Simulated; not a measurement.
Values are calculated unless marked as measured or tabulated.
The technetium ion Tc2+, configuration [Ar] 3d10 4p6 4d5 5p2 (not the ground configuration). Code: a radial shooting solver on a logarithmic mesh with Libxc functionals. Model: scalar-relativistic Kohn-Sham, exchange-only PBE, spin-unpolarised, spherical densities, point nucleus.

X-ray form factor f0, the Fourier transform of the density (f0(0) = 41):

sin(theta)/lambda (1/angstrom)  f0 (electrons)
0.05                                    40.197
0.1                                     38.180
0.15                                    35.695
0.2                                     33.229
0.25                                    30.933
0.3                                     28.820
0.4                                     25.171
0.5                                     22.303
0.6                                     20.055
0.8                                     16.506
1                                       13.465
1.25                                    10.339
1.5                                      8.157
2                                        5.952

Cost: the calculation behind this took 0.11 s (wall time) on one thread (processor not recorded).
